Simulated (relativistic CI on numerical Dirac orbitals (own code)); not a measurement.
Og9+: q coefficients and field-shift factors

Computed by Dirac-Coulomb-Breit CI, KLI orbitals optimised for each configuration, derivatives by finite differences, unscaled Slater integrals, QED left out (own radial code, finite nucleus).

CI space (outside the closed core [Xe] 4f14 5d10 5f14 6s2): 6p⁶6d⁷7s², 6p⁶6d⁹, 6p⁶6d⁸7s, 6p⁶6d⁷7s7p, 6p⁶6d⁷7p², 6p⁶6d⁸7p, 6p⁶6d⁶7s²7p, 6p⁵6d⁸7s². Levels of other configurations are missing.

With x = (α/α₀)² − 1 an excitation energy changes as ω = ω₀ + qx; K = 2q/ω₀ is the relative enhancement. Terms are leading LS components, so labels can repeat. The field-shift factor is F = δν/δ⟨r²⟩ for the transition from the lowest level.

Lowest level 6p⁶6d⁹ ²D5/2.

| Level | ω₀ (cm⁻¹) | q (cm⁻¹) | K | F (GHz/fm²) |
| --- | --- | --- | --- | --- |
| 6p⁶6d⁹ ²D3/2 | 57432.5 | 34600 | 1.21 | 220 |
| 6p⁶6d⁸7s ⁴F9/2 | 99389.0 | -472500 | -9.51 | 4490 |
| 6p⁶6d⁸7s ²F7/2 | 114758.2 | -455900 | -7.95 | 4340 |
| 6p⁶6d⁸7s ⁴P5/2 | 114958.8 | -466000 | -8.11 | 4410 |
| 6p⁶6d⁸7s ²D3/2 | 121210.3 | -455000 | -7.51 | 4330 |
| 6p⁶6d⁸7s ⁴P1/2 | 139627.7 | -464600 | -6.66 | 4450 |
| 6p⁶6d⁸7s ⁴F5/2 | 160723.3 | -424000 | -5.28 | 4600 |
| 6p⁶6d⁸7s ⁴F7/2 | 161668.6 | -420500 | -5.2 | 4510 |
| 6p⁶6d⁸7s ⁴P3/2 | 169964.4 | -426200 | -5.02 | 4610 |
| 6p⁶6d⁸7s ²F5/2 | 175261.6 | -420100 | -4.79 | 4520 |
| 6p⁶6d⁸7s ²P3/2 | 179424.7 | -448200 | -5 | 4790 |
| 6p⁶6d⁸7s ²G9/2 | 179903.6 | -434900 | -4.83 | 4650 |
| 6p⁶6d⁸7s ²G7/2 | 184153.4 | -420300 | -4.56 | 4540 |

At this charge energies of transitions that change n are usually good to better than 1 %, and those within a shell (Δn = 0) to a few per cent. Levels and lines within the n = 5 or 6 shells can be off by up to 10 % or somewhat more, and those that change n by about 2 %, since core polarisation is missing.
